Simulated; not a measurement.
Mo(NCO)F5 (MoCNOF5), 9 atoms. Hardware: 2 threads of AMD EPYC 7R13 on a shared host and a share (18 GiB) of an NVIDIA H100 80GB HBM3.

In the def2 sets Mo takes a core potential; there is no spin–orbit coupling. Correlated methods freeze 8 core orbitals; core or outer-core shells of Mo are correlated, in sets that lack core-valence functions.

(1) How many basis functions does each of these runs have, and roughly what does it cost? PBE0-D4/def2-TZVPD, charge 0 singlet, energy, from earlier orbitals; B97M-V/def2-TZVP, charge 0 singlet, energy, from earlier orbitals; PBE-D4/def2-TZVP, charge 0 triplet at the geometry of the charge 0 singlet, energy, from earlier orbitals; LC-ωPBE/def2-TZVPD, charge -1 doublet at the geometry of the charge 0 singlet, energy, from earlier orbitals; LC-ωPBE/def2-TZVPD, charge 0 singlet, energy, from earlier orbitals; MP2/def2-TZVP, charge 0 singlet, energy, from earlier orbitals; r2SCAN-D4/def2-TZVP, charge 0 singlet, energy, from earlier orbitals; PBE0-D4/def2-TZVP, charge 0 singlet, energy and forces, from earlier orbitals; B3LYP-D4/def2-TZVP, charge 0 singlet, energy, from earlier orbitals; CCSD(T)/def2-SVP, charge 0 singlet, energy, from earlier orbitals; RPA@PBE/def2-TZVP, charge 0 singlet, energy, from earlier orbitals; PBE-D4/def2-TZVP, charge 0 singlet, energy, from earlier orbitals.

## Answers

(1) Other jobs shared the machine, so times can vary by a factor of up to 3.

| run | functions | fitting or Cholesky vectors | wall time | peak host memory (GiB) |
| --- | --- | --- | --- | --- |
| B3LYP-D4/def2-TZVP, charge 0 singlet, energy, from earlier orbitals | 288 | 1637 | 9 s | 0.84 |
| B97M-V/def2-TZVP, charge 0 singlet, energy, from earlier orbitals | 288 | 1574 | 9.5 s | 0.93 |
| r2SCAN-D4/def2-TZVP, charge 0 singlet, energy, from earlier orbitals | 288 | 1574 | 10 s | 0.86 |
| PBE-D4/def2-TZVP, charge 0 singlet, energy, from earlier orbitals | 288 | 1574 | 11 s | 0.82 |
| LC-ωPBE/def2-TZVPD, charge -1 doublet at the geometry of the charge 0 singlet, energy, from earlier orbitals | 354 | 1830 | 11 s | 1 |
| PBE-D4/def2-TZVP, charge 0 triplet at the geometry of the charge 0 singlet, energy, from earlier orbitals | 288 | 1574 | 12 s | 0.92 |
| PBE0-D4/def2-TZVPD, charge 0 singlet, energy, from earlier orbitals | 354 | 1900 | 12 s | 0.85 |
| RPA@PBE/def2-TZVP, charge 0 singlet, energy, from earlier orbitals | 288 | 1990 | 14 s | 1.3 |
| LC-ωPBE/def2-TZVPD, charge 0 singlet, energy, from earlier orbitals | 354 | 1830 | 14 s | 0.88 |
| CCSD(T)/def2-SVP, charge 0 singlet, energy, from earlier orbitals | 143 | 1371 | 14 s | 0.89 |
| MP2/def2-TZVP, charge 0 singlet, energy, from earlier orbitals | 288 | 1990 | 14 s | 0.82 |
| PBE0-D4/def2-TZVP, charge 0 singlet, energy and forces, from earlier orbitals | 288 | 1644 | 17 s | 0.92 |
